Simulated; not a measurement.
palladium atom (Pd), singlet (core potentials on Pd); CAM-B3LYP/def2-SV(P) run with an electronic-structure code.

Starting point, a job that works:

Input for the program:
Input:
```yaml
crystal:
  periodic: [false, false, false]
  atoms:
    - {symbol: Pd, position_ang: [0.00000000, 0.00000000, 0.00000000]}
basis:
  gaussian:
    orbitals: def2-SV_P_.json
hamiltonian:
  xc: cam_b3lyp
```
The basis file holds def2-SV(P) in the JSON format of the Basis Set Exchange.

It converges to -127.79713 Eh.

Edit:
```diff
   xc: cam_b3lyp
+total_charge: 0.5
```

Problem. What does the program do after this edit?

Solution. The charge isn't a whole number. The program stops before any SCF cycle: `Error: invalid value for 'total_charge': a molecule in open space takes a whole number`.

Edit:
```diff
   xc: cam_b3lyp
+accuracy: tight
```

Problem. Predict the outcome of the edited job.

Solution. accuracy has a value that isn't offered. The program stops before any SCF cycle: `Error: YAML parse error: error: line 10 column 1: unknown variant 'tight', expected one of low, medium, high`.

Edit:
Input:
```diff
 hamiltonian:
-  xc: cam_b3lyp
+  xc: cam_b3lyyp
```

Problem. What does the program do after this edit?

Solution. The functional is misspelt as cam_b3lyyp. The program stops before any SCF cycle: `Error: YAML parse error: error: line 9 column 7: hamiltonian.xc: unknown variant 'cam_b3lyyp', expected one of 'lda', 'lda-pw', 'pw92', 'pbe', 'pbesol', 'rpbe', 'revpbe', 'blyp', 'pbe0', 'revpbe0', 'b3lyp', 'b3lyp5', 'hse06', 'wpbeh', 'hiss', 'lc_wpbe', 'cam_b`.

Edit:
```diff
   xc: cam_b3lyp
+magnetization: {spin_polarized: true, initial_magnetization: 1}
```

Problem. What happens when this is run?

Solution. initial_magnetization was given the multiplicity, not the unpaired electrons. The program stops before any SCF cycle: `Error: a molecule whose nuclei and cores have a total charge of 18 cannot have a net charge of 0 together with 1 unpaired electrons`.
